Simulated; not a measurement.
Steps of a relaxation of `B[CH](C)[GeH3]` with RKS PBE-D4/def2-SVP.

```sh
$ dft run in.yaml --threads 4 --pin off --events-out ev --progress --plain --max-ram 10444MiB
```

```yaml
crystal:
  periodic: [false, false, false]
  atoms:
    - {symbol: B, position_ang: [-0.957400, 1.204200, -0.505600]}
    - {symbol: C, position_ang: [0.269500, 0.321400, -0.293100]}
    - {symbol: C, position_ang: [0.825600, 0.514500, 1.092200]}
    - {symbol: Ge, position_ang: [-0.161000, -1.528500, -0.562700]}
    - {symbol: H, position_ang: [-1.558700, 1.234700, -1.578100]}
    - {symbol: H, position_ang: [-1.404000, 1.970200, 0.342500]}
    - {symbol: H, position_ang: [1.067700, 0.595300, -1.044200]}
    - {symbol: H, position_ang: [0.153100, 0.257800, 1.879600]}
    - {symbol: H, position_ang: [1.173600, 1.586500, 1.296900]}
    - {symbol: H, position_ang: [1.757300, -0.129600, 1.252500]}
    - {symbol: H, position_ang: [-0.812200, -1.719800, -1.969200]}
    - {symbol: H, position_ang: [-1.295300, -1.925600, 0.498000]}
    - {symbol: H, position_ang: [0.962400, -2.415700, -0.394000]}
basis:
  gaussian: {orbitals: def2-SVP}
hamiltonian: {xc: pbe, dispersion: d4}
relax: {f_tol: 0.03, max_steps: 200}
```

Positions (Å) and forces (eV/Å) along the path, 12 of 18 steps:

```xyz
13
step=1 energy=-59391.8541 eV
B    -0.957    1.204   -0.506   -0.985    0.656   -0.964
C     0.270    0.321   -0.293    0.741    1.179    0.196
C     0.826    0.514    1.092    3.099    0.604    0.286
Ge   -0.161   -1.528   -0.563   -2.953    0.048   -0.453
H    -1.559    1.235   -1.578    0.145   -0.077    0.084
H    -1.404    1.970    0.343    0.119   -0.264    0.101
H     1.068    0.595   -1.044   -0.524   -0.257   -0.032
H     0.153    0.258    1.880   -1.092   -0.360    0.994
H     1.174    1.587    1.297   -0.381   -0.880   -0.256
H     1.757   -0.130    1.252   -0.647    0.500    0.035
H    -0.812   -1.720   -1.969    0.143   -0.050    0.096
H    -1.295   -1.926    0.498    0.531    0.150   -0.387
H     0.962   -2.416   -0.394    1.805   -1.248    0.299
13
step=3 energy=-59392.2843 eV
B    -1.020    1.204   -0.537    0.373    0.310   -0.105
C     0.263    0.381   -0.232   -0.061    0.242   -0.093
C     0.936    0.532    1.145   -0.213   -0.070   -0.011
Ge   -0.276   -1.518   -0.565    0.134   -0.129   -0.053
H    -1.455    1.271   -1.687    0.019   -0.121    0.252
H    -1.549    1.882    0.335   -0.141   -0.235   -0.037
H     0.973    0.537   -1.086   -0.079   -0.121    0.149
H     0.221    0.289    1.963    0.080    0.034   -0.089
H     1.268    1.574    1.314    0.030    0.093   -0.006
H     1.821   -0.121    1.279    0.028   -0.048   -0.047
H    -0.820   -1.703   -2.003    0.004   -0.010   -0.012
H    -1.346   -1.969    0.458   -0.049   -0.020    0.052
H     1.004   -2.394   -0.369   -0.126    0.073   -0.002
13
step=4 energy=-59392.3221 eV
B    -1.003    1.190   -0.531   -0.187    0.193    0.018
C     0.275    0.407   -0.219    0.148    0.100    0.000
C     0.962    0.550    1.143   -0.032   -0.071    0.009
Ge   -0.301   -1.483   -0.563   -0.078   -0.225    0.042
H    -1.377    1.275   -1.688   -0.070    0.000   -0.022
H    -1.674    1.726    0.342    0.022   -0.132   -0.032
H     0.971    0.493   -1.081    0.194    0.037   -0.014
H     0.253    0.326    1.968    0.037    0.013    0.001
H     1.322    1.587    1.302   -0.004    0.019   -0.025
H     1.837   -0.121    1.258    0.006   -0.029    0.021
H    -0.813   -1.665   -2.013    0.005    0.010   -0.006
H    -1.389   -1.951    0.439   -0.027    0.031    0.008
H     0.959   -2.369   -0.344   -0.015    0.053   -0.001
13
step=6 energy=-59392.3527 eV
B    -1.008    1.153   -0.539   -0.273   -0.027    0.240
C     0.326    0.454   -0.240   -0.011    0.090   -0.061
C     0.992    0.552    1.133    0.051   -0.010    0.008
Ge   -0.333   -1.444   -0.558   -0.070    0.009    0.019
H    -1.368    1.287   -1.696   -0.016    0.051   -0.009
H    -1.793    1.480    0.363    0.302   -0.113   -0.250
H     1.053    0.523   -1.080    0.006    0.016    0.031
H     0.267    0.363    1.950   -0.009    0.008    0.020
H     1.398    1.574    1.293   -0.005   -0.048   -0.005
H     1.835   -0.161    1.255   -0.025    0.030    0.022
H    -0.811   -1.647   -2.018    0.004   -0.020    0.019
H    -1.456   -1.848    0.439    0.047    0.031   -0.046
H     0.918   -2.321   -0.288    0.000   -0.017    0.013
13
step=8 energy=-59392.3642 eV
B    -1.019    1.122   -0.526    0.023    0.002   -0.103
C     0.345    0.478   -0.260   -0.019   -0.010    0.079
C     1.000    0.555    1.122    0.012   -0.041   -0.025
Ge   -0.340   -1.424   -0.567    0.012    0.013    0.006
H    -1.409    1.286   -1.671    0.004    0.005    0.028
H    -1.773    1.383    0.395   -0.018   -0.005    0.042
H     1.077    0.551   -1.092   -0.013    0.012   -0.029
H     0.259    0.395    1.932   -0.002    0.001    0.004
H     1.438    1.562    1.284    0.011    0.010   -0.007
H     1.818   -0.184    1.257   -0.004    0.021    0.015
H    -0.770   -1.666   -2.034    0.003   -0.007   -0.005
H    -1.496   -1.787    0.400   -0.001    0.005   -0.009
H     0.891   -2.306   -0.225   -0.007   -0.006    0.004
13
step=9 energy=-59392.3651 eV
B    -1.023    1.117   -0.522    0.022    0.018   -0.052
C     0.344    0.477   -0.258    0.000   -0.003    0.048
C     1.005    0.556    1.120   -0.002   -0.025   -0.009
Ge   -0.340   -1.422   -0.570    0.005   -0.009    0.004
H    -1.416    1.286   -1.665   -0.002   -0.002    0.024
H    -1.775    1.370    0.405   -0.010   -0.006    0.015
H     1.072    0.555   -1.094   -0.009    0.011   -0.026
H     0.267    0.402    1.933    0.000    0.002    0.001
H     1.447    1.562    1.275    0.006    0.009   -0.003
H     1.821   -0.185    1.257   -0.003    0.011    0.002
H    -0.748   -1.669   -2.042    0.003   -0.002    0.001
H    -1.513   -1.777    0.381    0.001   -0.002   -0.010
H     0.881   -2.308   -0.205   -0.010   -0.001    0.006
13
step=10 energy=-59392.3662 eV
B    -1.040    1.106   -0.491    0.000   -0.060    0.035
C     0.339    0.481   -0.255    0.028    0.023   -0.026
C     1.029    0.564    1.108   -0.020    0.020    0.062
Ge   -0.344   -1.416   -0.581   -0.036   -0.135   -0.001
H    -1.463    1.260   -1.626    0.001    0.014    0.025
H    -1.774    1.339    0.457    0.005    0.026   -0.033
H     1.049    0.573   -1.105   -0.010   -0.006   -0.013
H     0.303    0.439    1.939    0.017    0.004   -0.028
H     1.495    1.564    1.236   -0.011   -0.010    0.004
H     1.833   -0.189    1.246   -0.003   -0.001   -0.028
H    -0.631   -1.679   -2.086    0.028    0.024    0.102
H    -1.604   -1.755    0.268    0.077    0.031   -0.065
H     0.828   -2.322   -0.094   -0.076    0.069   -0.034
13
step=12 energy=-59392.3695 eV
B    -1.047    1.072   -0.467   -0.061    0.108    0.027
C     0.350    0.488   -0.258   -0.021    0.000    0.000
C     1.051    0.570    1.098   -0.003   -0.015    0.009
Ge   -0.353   -1.405   -0.587   -0.017   -0.052   -0.006
H    -1.500    1.221   -1.591    0.010   -0.026    0.006
H    -1.767    1.307    0.492    0.021   -0.018   -0.026
H     1.040    0.583   -1.123    0.013   -0.001    0.006
H     0.335    0.429    1.934    0.003   -0.007   -0.018
H     1.501    1.575    1.231    0.016    0.007   -0.002
H     1.864   -0.175    1.218    0.018    0.011    0.002
H    -0.540   -1.684   -2.098    0.008    0.005    0.006
H    -1.675   -1.701    0.173    0.015   -0.002   -0.016
H     0.762   -2.313   -0.006   -0.002   -0.011    0.013
13
step=14 energy=-59392.3729 eV
B    -1.065    1.057   -0.423   -0.068    0.004   -0.048
C     0.348    0.498   -0.256   -0.001   -0.049    0.006
C     1.087    0.581    1.079   -0.002   -0.026   -0.005
Ge   -0.362   -1.399   -0.596   -0.039   -0.115    0.015
H    -1.562    1.170   -1.535    0.032    0.005    0.031
H    -1.761    1.289    0.553    0.011    0.002    0.005
H     1.014    0.600   -1.140   -0.002    0.014    0.005
H     0.397    0.413    1.932    0.014   -0.004   -0.006
H     1.518    1.595    1.211    0.012    0.009   -0.003
H     1.921   -0.147    1.166   -0.007    0.020    0.003
H    -0.376   -1.709   -2.118    0.013    0.030    0.097
H    -1.783   -1.654   -0.004    0.113    0.032   -0.048
H     0.646   -2.329    0.146   -0.076    0.079   -0.052
13
step=15 energy=-59392.3745 eV
B    -1.069    1.056   -0.421   -0.042   -0.004   -0.011
C     0.344    0.494   -0.256    0.007   -0.022   -0.005
C     1.089    0.578    1.076   -0.002   -0.007   -0.005
Ge   -0.363   -1.402   -0.595   -0.009   -0.051    0.016
H    -1.563    1.174   -1.532    0.018    0.003    0.014
H    -1.763    1.286    0.557    0.012    0.002   -0.001
H     1.007    0.602   -1.141   -0.004    0.006    0.011
H     0.407    0.404    1.933    0.011   -0.002   -0.005
H     1.515    1.595    1.207    0.004    0.002    0.001
H     1.930   -0.142    1.157   -0.009    0.010   -0.001
H    -0.355   -1.708   -2.115    0.000    0.006    0.064
H    -1.790   -1.645   -0.018    0.072    0.010   -0.038
H     0.633   -2.326    0.164   -0.058    0.046   -0.039
13
step=16 energy=-59392.3756 eV
B    -1.075    1.053   -0.414    0.000    0.010    0.026
C     0.341    0.493   -0.256    0.006    0.006   -0.013
C     1.095    0.578    1.071    0.004    0.006    0.001
Ge   -0.364   -1.402   -0.592    0.005   -0.008   -0.012
H    -1.565    1.182   -1.524   -0.007   -0.005   -0.008
H    -1.766    1.281    0.566    0.008   -0.007   -0.008
H     0.998    0.611   -1.144   -0.007   -0.008    0.014
H     0.423    0.389    1.933    0.006    0.003   -0.007
H     1.511    1.599    1.204   -0.006   -0.008    0.002
H     1.945   -0.133    1.140   -0.008    0.002   -0.002
H    -0.325   -1.723   -2.105    0.005    0.003   -0.012
H    -1.801   -1.637   -0.055   -0.011    0.008    0.006
H     0.603   -2.325    0.192    0.004   -0.001    0.012
13
step=18 energy=-59392.3765 eV
B    -1.085    1.039   -0.391    0.004   -0.022    0.005
C     0.340    0.497   -0.258    0.001    0.015   -0.005
C     1.114    0.581    1.057    0.005    0.000    0.005
Ge   -0.368   -1.398   -0.596   -0.006   -0.019    0.004
H    -1.593    1.163   -1.494   -0.004    0.010   -0.003
H    -1.767    1.249    0.599    0.004    0.002   -0.001
H     0.982    0.626   -1.155   -0.002   -0.001    0.010
H     0.460    0.375    1.929    0.004    0.004   -0.009
H     1.517    1.607    1.194    0.000   -0.007    0.000
H     1.974   -0.119    1.106   -0.006    0.005    0.001
H    -0.231   -1.741   -2.099   -0.006   -0.002    0.024
H    -1.846   -1.592   -0.154    0.025   -0.001   -0.013
H     0.524   -2.322    0.276   -0.017    0.017   -0.018
```

It took 26 s on 4 threads of an Arm Neoverse V1 on a shared host, with 0.17 GiB of host memory at the peak.
